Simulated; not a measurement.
`C=[C]([GaH2])[SnH3]` + HCl → `[Cl][SnH3]` + `C=[CH][GaH2]`  (ligand exchange at the Sn–C bond)

Isolated molecules relaxed with PBE0-D4/def2-TZVP; ΔE leaves out vibrations. CCSD(T)/CBS adds triple-zeta CCSD(T) − MP2 to the extrapolated MP2 energy (def2 sets, frozen cores). This one scheme is used for every species. DFT in def2-TZVPP. HSE06 is defined as in plane-wave codes. def2 core potentials past Kr. For Ga, Sn outer-core shells are correlated without core-valence functions, which leaves a few kJ/mol of doubt a bond. Scalar relativity is left out up to krypton.

| level | ΔE (kJ/mol) | difference from CCSD(T)/CBS |
| --- | --- | --- |
| revPBE-D4 | -100.1 | -0.1 |
| HSE06-D4 | -105.4 | -5.4 |
| ωB97X-V | -109.6 | -9.6 |
| ωB97M-V | -107.9 | -7.9 |
| BLYP | -115.4 | -15.4 |
| BHLYP | -122.5 | -22.5 |
| RPA@PBE/def2-TZVPP | -90.3 | 9.7 |
| CCSD/def2-SVP | -104.3 | -4.3 |
| SCS-MP2/def2-QZVPP | -101.4 | -1.4 |
| CCSD/CBS(def2) | -104.9 | -4.9 |
| CCSD(T)/CBS | -100.0 | 0 |

Largest T1 diagnostic among the species: 0.013.

In def2-TZVPP, CCSD(T) changes the Hartree–Fock value by +38.9 kJ/mol (the triples alone add +5.0 kJ/mol) and MP2 changes it by +41.4 kJ/mol. The D4 term adds +9.4 kJ/mol with B3LYP and +5.3 kJ/mol with PBE0; it sums over pairs of atoms, weighted by their polarisabilities, and B3LYP, whose exchange is more repulsive, gets the larger term. From BLYP to BHLYP (50 % exact exchange), in def2-TZVPP and without D4, ΔE moves by −7.1 kJ/mol.

CCSD(T)/CBS has its own doubt, a few kJ/mol and more with outer-core shells, so smaller differences from it don't rank the levels.

B3LYP here is the variant with VWN-RPA as its local correlation; programs differ in this.

Wall-clock times of runs on species here (2 to 11 atoms): CCSD(T)/def2-QZVPP single point, 0.95 s on 2 threads; HSE06-D4/def2-TZVPP single point, 1.2 s on 2 threads; wB97M-V/def2-TZVPP single point (4 runs), 0.8 to 21 s each on 2 to 4 threads; PBE0-D4/def2-TZVP vibrational analysis (4 runs), 1.5 s to 2.2 min each on 2 to 4 threads, plus one NVIDIA H100 GPU for one of the runs. They ran on AMD EPYC 7R13 or Arm Neoverse V2 (where recorded). Some hosts and some GPUs were shared with other jobs. The program was a development build.
